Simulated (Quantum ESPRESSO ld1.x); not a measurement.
ld1.x (Quantum ESPRESSO 7.5) input

```
 &input
    zed=90.0,
    iswitch=1,
    rel=2,
    dft='SLA-VWN',
    config='[Rn] 6d1 7s2 7p0 7d0',
    rel_dist='average',
    verbosity='high',
    lsmall=.true.,
    prefix='ld1',
    max_out_wfc=37,
    file_charge='ld1.rho',
 /
```

Output:

```
     Program LD1 v.7.5 starts

     --------------------------- All-electron run ----------------------------

     dirac relativistic calculation

     atomic number is 90.00
     dft =SLA-VWN   lsd =0 sic =0 latt =0  beta=0.20 tr2=1.0E-14
     Exchange-correlation= SLA-VWN
                           (   1   2   0   0   0   0   0)
     mesh =2139 r(mesh) =  99.90206 a.u. xmin = -8.00 dx = 0.00800
     1 Ry =  13.60569312 eV, c = 137.03599908

     n l j   nl                  e(Ry)          e(Ha)          e(eV)
     Spin orbit split results
     1 0 0.5 1S 1( 2.00)   -8065.928190868   -4032.964095434-109742.5437170
     2 0 0.5 2S 1( 2.00)   -1494.573867944    -747.286933972 -20334.7133969
     2 1 0.5 2P 1( 2.00)   -1440.249195310    -720.124597655 -19595.5885720
     2 1 1.5 2P 1( 4.00)   -1188.052052687    -594.026026343 -16164.2716430
     3 0 0.5 3S 1( 2.00)    -374.879487827    -187.439743913  -5100.4952695
     3 1 0.5 3P 1( 2.00)    -350.213658555    -175.106829278  -4764.8995658
     3 1 1.5 3P 1( 4.00)    -292.457674080    -146.228837040  -3979.0893650
     4 0 0.5 4S 1( 2.00)     -94.579110853     -47.289555427  -1286.8143581
     4 1 0.5 4P 1( 2.00)     -83.559114778     -41.779557389  -1136.8796733
     4 1 1.5 4P 1( 4.00)     -68.653937325     -34.326968663   -934.0844029
     3 2 1.5 3D 1( 4.00)    -253.053347808    -126.526673904  -3442.9661940
     3 2 2.5 3D 1( 6.00)    -241.199516627    -120.599758313  -3281.6866046
     5 0 0.5 5S 1( 2.00)     -21.282371416     -10.641185708   -289.5614144
     5 1 0.5 5P 1( 2.00)     -17.079999108      -8.539999554   -232.3852264
     5 1 1.5 5P 1( 4.00)     -13.641860555      -6.820930278   -185.6069683
     4 2 1.5 4D 1( 4.00)     -50.999999623     -25.499999812   -693.8903441
     4 2 2.5 4D 1( 6.00)     -48.244206470     -24.122103235   -656.3958682
     6 0 0.5 6S 1( 2.00)      -3.920753814      -1.960376907    -53.3445732
     5 2 1.5 5D 1( 4.00)      -7.504691752      -3.752345876   -102.1065330
     5 2 2.5 5D 1( 6.00)      -6.999790339      -3.499895170    -95.2369993
     4 3 2.5 4F 1( 6.00)     -25.063498347     -12.531749173   -341.0062671
     4 3 3.5 4F 1( 8.00)     -24.360827062     -12.180413531   -331.4459372
     6 1 0.5 6P 1( 2.00)      -2.700460335      -1.350230167    -36.7416346
     6 1 1.5 6P 1( 4.00)      -2.107965399      -1.053982699    -28.6803303
     6 2 1.5 6D 1( 0.40)      -0.738331926      -0.369165963    -10.0455176
     6 2 2.5 6D 1( 0.60)      -0.691548683      -0.345774341     -9.4089992
     7 0 0.5 7S 1( 2.00)      -0.755414543      -0.377707272    -10.2779385
     7 1 0.5 7P 1( 0.00)      -0.501333055      -0.250666527     -6.8209837
     7 1 1.5 7P 1( 0.00)      -0.423459738      -0.211729869     -5.7614632
     7 2 1.5 7D 1( 0.00)      -0.167732153      -0.083866076     -2.2821122
     7 2 2.5 7D 1( 0.00)      -0.161038396      -0.080519198     -2.1910390
     Averaged results
     1 0     1S 1( 2.00)   -8065.928190868   -4032.964095434-109742.5437170
     2 0     2S 1( 2.00)   -1494.573867944    -747.286933972 -20334.7133969
     2 1     2P 1( 6.00)   -1272.117766895    -636.058883447 -17308.0439527
     3 0     3S 1( 2.00)    -374.879487827    -187.439743913  -5100.4952695
     3 1     3P 1( 6.00)    -311.709668905    -155.854834453  -4241.0260986
     4 0     4S 1( 2.00)     -94.579110853     -47.289555427  -1286.8143581
     4 1     4P 1( 6.00)     -73.622329810     -36.811164905  -1001.6828264
     3 2     3D 1(10.00)    -245.941049099    -122.970524550  -3346.1984404
     5 0     5S 1( 2.00)     -21.282371416     -10.641185708   -289.5614144
     5 1     5P 1( 6.00)     -14.787906739      -7.393953370   -201.1997210
     4 2     4D 1(10.00)     -49.346523731     -24.673261866   -671.3936586
     6 0     6S 1( 2.00)      -3.920753814      -1.960376907    -53.3445732
     5 2     5D 1(10.00)      -7.201750904      -3.600875452    -97.9848128
     4 3     4F 1(14.00)     -24.661971898     -12.330985949   -335.5432215
     6 1     6P 1( 6.00)      -2.305463711      -1.152731855    -31.3674318
     6 2     6D 1( 1.00)      -0.710261980      -0.355130990     -9.6636065
     7 0     7S 1( 2.00)      -0.755414543      -0.377707272    -10.2779385
     7 1     7P 1( 0.00)      -0.449417510      -0.224708755     -6.1146367
     7 2     7D 1( 0.00)      -0.163715899      -0.081857949     -2.2274683

     final scf error:  1.0E-14 reached in  39 iterations

     Etot =  -53045.690331 Ry,  -26522.845166 Ha, -721723.384141 eV

     Ekin =   64324.178453 Ry,   32162.089227 Ha,  875175.032424 eV
     Encl = -136286.559345 Ry,  -68143.279673 Ha,-1854273.103239 eV
     Eh   =   19808.181484 Ry,    9904.090742 Ha,  269504.038591 eV
     Exc  =    -891.490923 Ry,    -445.745461 Ha,  -12129.351917 eV

     normalization and overlap integrals

     s(1S/1S) =  1.000000  <r> =   0.0141  <r2> =    0.0003  r(max) =   0.0085
     LC norm =  0.87885850 + SC norm =  0.12114150 =  1.00000000
     s(1S/2S) = -0.000000
     s(1S/3S) = -0.000000
     s(1S/4S) =  0.000000
     s(1S/5S) =  0.000000
     s(1S/6S) =  0.000000
     s(1S/7S) =  0.000000
     s(2S/2S) =  1.000000  <r> =   0.0584  <r2> =    0.0041  r(max) =   0.0500
     LC norm =  0.97158421 + SC norm =  0.02841579 =  1.00000000
     s(2S/3S) =  0.000000
     s(2S/4S) = -0.000000
     s(2S/5S) =  0.000000
     s(2S/6S) =  0.000000
     s(2S/7S) =  0.000000
     s(2P/2P) =  1.000000  <r> =   0.0475  <r2> =    0.0029  r(max) =   0.0366
     LC norm =  0.97146825 + SC norm =  0.02853175 =  1.00000000
     s(2P/3P) =  0.000000
     s(2P/4P) =  0.000000
     s(2P/5P) =  0.000000
     s(2P/6P) =  0.000000
     s(2P/7P) =  0.000000
     s(2P/2P) =  1.000000  <r> =   0.0574  <r2> =    0.0040  r(max) =   0.0447
     LC norm =  0.97567431 + SC norm =  0.02432569 =  1.00000000
     s(2P/3P) =  0.000000
     s(2P/4P) =  0.000000
     s(2P/5P) =  0.000000
     s(2P/6P) =  0.000000
     s(2P/7P) =  0.000000
     s(3S/3S) =  1.000000  <r> =   0.1521  <r2> =    0.0266  r(max) =   0.1414
     LC norm =  0.99028662 + SC norm =  0.00971338 =  1.00000000
     s(3S/4S) =  0.000000
     s(3S/5S) =  0.000000
     s(3S/6S) =  0.000000
     s(3S/7S) =  0.000000
     s(3P/3P) =  1.000000  <r> =   0.1431  <r2> =    0.0240  r(max) =   0.1316
     LC norm =  0.99033284 + SC norm =  0.00966716 =  1.00000000
     s(3P/4P) =  0.000000
     s(3P/5P) =  0.000000
     s(3P/6P) =  0.000000
     s(3P/7P) =  0.000000
     s(3P/3P) =  1.000000  <r> =   0.1611  <r2> =    0.0302  r(max) =   0.1484
     LC norm =  0.99157020 + SC norm =  0.00842980 =  1.00000000
     s(3P/4P) =  0.000000
     s(3P/5P) =  0.000000
     s(3P/6P) =  0.000000
     s(3P/7P) =  0.000000
     s(4S/4S) =  1.000000  <r> =   0.3317  <r2> =    0.1243  r(max) =   0.3148
     LC norm =  0.99650646 + SC norm =  0.00349354 =  1.00000000
     s(4S/5S) =  0.000000
     s(4S/6S) =  0.000000
     s(4S/7S) =  0.000000
     s(4P/4P) =  1.000000  <r> =   0.3304  <r2> =    0.1244  r(max) =   0.3123
     LC norm =  0.99660616 + SC norm =  0.00339384 =  1.00000000
     s(4P/5P) =  0.000000
     s(4P/6P) =  0.000000
     s(4P/7P) =  0.000000
     s(4P/4P) =  1.000000  <r> =   0.3667  <r2> =    0.1527  r(max) =   0.3465
     LC norm =  0.99708830 + SC norm =  0.00291170 =  1.00000000
     s(4P/5P) =  0.000000
     s(4P/6P) =  0.000000
     s(4P/7P) =  0.000000
     s(3D/3D) =  1.000000  <r> =   0.1390  <r2> =    0.0227  r(max) =   0.1149
     LC norm =  0.99167365 + SC norm =  0.00832635 =  1.00000000
     s(3D/4D) =  0.000000
     s(3D/5D) =  0.000000
     s(3D/6D) =  0.000000
     s(3D/7D) =  0.000000
     s(3D/3D) =  1.000000  <r> =   0.1444  <r2> =    0.0243  r(max) =   0.1186
     LC norm =  0.99198707 + SC norm =  0.00801293 =  1.00000000
     s(3D/4D) =  0.000000
     s(3D/5D) = -0.000000
     s(3D/6D) =  0.000000
     s(3D/7D) =  0.000000
     s(5S/5S) =  1.000000  <r> =   0.6976  <r2> =    0.5442  r(max) =   0.6625
     LC norm =  0.99890274 + SC norm =  0.00109726 =  1.00000000
     s(5S/6S) =  0.000000
     s(5S/7S) =  0.000000
     s(5P/5P) =  1.000000  <r> =   0.7282  <r2> =    0.5957  r(max) =   0.6840
     LC norm =  0.99899514 + SC norm =  0.00100486 =  1.00000000
     s(5P/6P) =  0.000000
     s(5P/7P) =  0.000000
     s(5P/5P) =  1.000000  <r> =   0.8079  <r2> =    0.7328  r(max) =   0.7529
     LC norm =  0.99915587 + SC norm =  0.00084413 =  1.00000000
     s(5P/6P) =  0.000000
     s(5P/7P) =  0.000000
     s(4D/4D) =  1.000000  <r> =   0.3645  <r2> =    0.1532  r(max) =   0.3329
     LC norm =  0.99729297 + SC norm =  0.00270703 =  1.00000000
     s(4D/5D) =  0.000000
     s(4D/6D) =  0.000000
     s(4D/7D) =  0.000000
     s(4D/4D) =  1.000000  <r> =   0.3755  <r2> =    0.1623  r(max) =   0.3438
     LC norm =  0.99741076 + SC norm =  0.00258924 =  1.00000000
     s(4D/5D) = -0.000000
     s(4D/6D) = -0.000000
     s(4D/7D) = -0.000000
     s(6S/6S) =  1.000000  <r> =   1.5313  <r2> =    2.6164  r(max) =   1.4052
     LC norm =  0.99972866 + SC norm =  0.00027134 =  1.00000000
     s(6S/7S) =  0.000000
     s(5D/5D) =  1.000000  <r> =   0.9138  <r2> =    0.9486  r(max) =   0.8222
     LC norm =  0.99934208 + SC norm =  0.00065792 =  1.00000000
     s(5D/6D) =  0.000000
     s(5D/7D) =  0.000000
     s(5D/5D) =  1.000000  <r> =   0.9424  <r2> =    1.0088  r(max) =   0.8489
     LC norm =  0.99937693 + SC norm =  0.00062307 =  1.00000000
     s(5D/6D) = -0.000000
     s(5D/7D) = -0.000000
     s(4F/4F) =  1.000000  <r> =   0.3677  <r2> =    0.1589  r(max) =   0.2953
     LC norm =  0.99775304 + SC norm =  0.00224696 =  1.00000000
     s(4F/4F) =  1.000000  <r> =   0.3732  <r2> =    0.1636  r(max) =   0.2977
     LC norm =  0.99780085 + SC norm =  0.00219915 =  1.00000000
     s(6P/6P) =  1.000000  <r> =   1.7079  <r2> =    3.2723  r(max) =   1.5345
     LC norm =  0.99978173 + SC norm =  0.00021827 =  1.00000000
     s(6P/7P) =  0.000000
     s(6P/6P) =  1.000000  <r> =   1.9275  <r2> =    4.1716  r(max) =   1.7301
     LC norm =  0.99982694 + SC norm =  0.00017306 =  1.00000000
     s(6P/7P) = -0.000000
     s(6D/6D) =  1.000000  <r> =   2.7901  <r2> =    8.9407  r(max) =   2.3076
     LC norm =  0.99991866 + SC norm =  0.00008134 =  1.00000000
     s(6D/7D) =  0.000000
     s(6D/6D) =  1.000000  <r> =   2.9045  <r2> =    9.6879  r(max) =   2.4017
     LC norm =  0.99992513 + SC norm =  0.00007487 =  1.00000000
     s(6D/7D) = -0.000000
     s(7S/7S) =  1.000000  <r> =   3.7012  <r2> =   15.2717  r(max) =   3.3341
     LC norm =  0.99995154 + SC norm =  0.00004846 =  1.00000000
     s(7P/7P) =  1.000000  <r> =   4.4264  <r2> =   21.8912  r(max) =   3.9757
     LC norm =  0.99996627 + SC norm =  0.00003373 =  1.00000000
     s(7P/7P) =  1.000000  <r> =   4.9291  <r2> =   27.1133  r(max) =   4.4468
     LC norm =  0.99997203 + SC norm =  0.00002797 =  1.00000000
     s(7D/7D) =  1.000000  <r> =   7.7993  <r2> =   69.0201  r(max) =   6.9046
     LC norm =  0.99998643 + SC norm =  0.00001357 =  1.00000000
     s(7D/7D) =  1.000000  <r> =   8.0486  <r2> =   73.5581  r(max) =   7.1291
     LC norm =  0.99998705 + SC norm =  0.00001295 =  1.00000000

     LC charge = 88.29399916 + SC charge =  0.70600084 = 89.00000000

     ------------------------ End of All-electron run ------------------------
```

Run on one thread of a shared host, so times are rough (Intel(R) Xeon(R) Processor @ 2.60GHz): 0.92 s of CPU time, 0.95 s wall, 39 iterations on 2139 mesh points.
